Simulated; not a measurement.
PBE against PBE0 for CH6Cl2Si2 (SMILES [SiH3][SiH2]C(Cl)Cl), multiplicity 1. Each level is taken at its own relaxed geometries (where no basis is named, def2-TZVP; DFT functionals carry a dispersion term only where D3 is named).

The structure compared is the lowest at PBE0 among those that both levels reach and that pass the checks made (modes over 15 cm⁻¹, clear bonding, no singlet with degenerate open orbitals and, where defined, T1 under 0.022 for singlets or 0.03 for open shells and <S²> within 0.1 of the pure value). Its geometry at PBE0:

```xyz
11

Si    -1.8002    -0.2618     0.2687
Si     0.2466    -0.1933    -0.8671
C      1.6601     0.3853     0.2736
Cl     1.3348     2.0329     0.8541
Cl     1.8549    -0.7541     1.6232
H     -1.7410    -1.2184     1.4027
H     -2.8326    -0.7216    -0.6994
H     -2.1712     1.0868     0.7666
H      0.1995     0.7582    -2.0102
H      0.6281    -1.5383    -1.3765
H      2.6212     0.4241    -0.2357
```
Charge 0, spin multiplicity 1.

```csv
quantity,PBE,PBE0,PBE − PBE0
mean Cl–C bond (Å),1.796,1.777,+0.020
mean C–H bond (Å),1.096,1.088,+0.008
mean C–Si bond (Å),1.917,1.906,+0.011
mean Si–H bond (Å),1.496,1.487,+0.009
mean Si–Si bond (Å),2.350,2.342,+0.008
highest mode (cm⁻¹),3043,3133,-90
harmonic zero-point energy (kcal/mol),36.91,38.25,-1.34
```

From some starts the two end differently, for example:
- H9 moved onto C3: PBE gives complex of H4Si2 + CH2Cl2 (closest contact Si···H 2.0 Å), ClCCl.[SiH][SiH3] (C1 minimum); PBE0 gives lost Si–C, Si–H; formed Si–Cl, C–H (bonds: 1 Cl–Si, 2 C–Cl, 2 C–H, 4 H–Si, 1 Si–Si) (C1 minimum, +39.5 kcal/mol above the structure compared).

The ab initio and DFT runs are restricted. Only some starts were tried; other isomers or loose complexes may lie lower. Modes are matched by rank, not by symmetry. 

PBE0 is itself an approximate functional, so these are differences between two approximations. Differences are taken before rounding.
Bonds are judged by distance (1.2 times the sum of covalent radii, 1.32 for bridging hydrogen, 1.5 where pieces are held stiffly; atoms across a flat four-ring of two O, N, S or halogen bridges, and doubly bridged s-block atoms, are not joined).
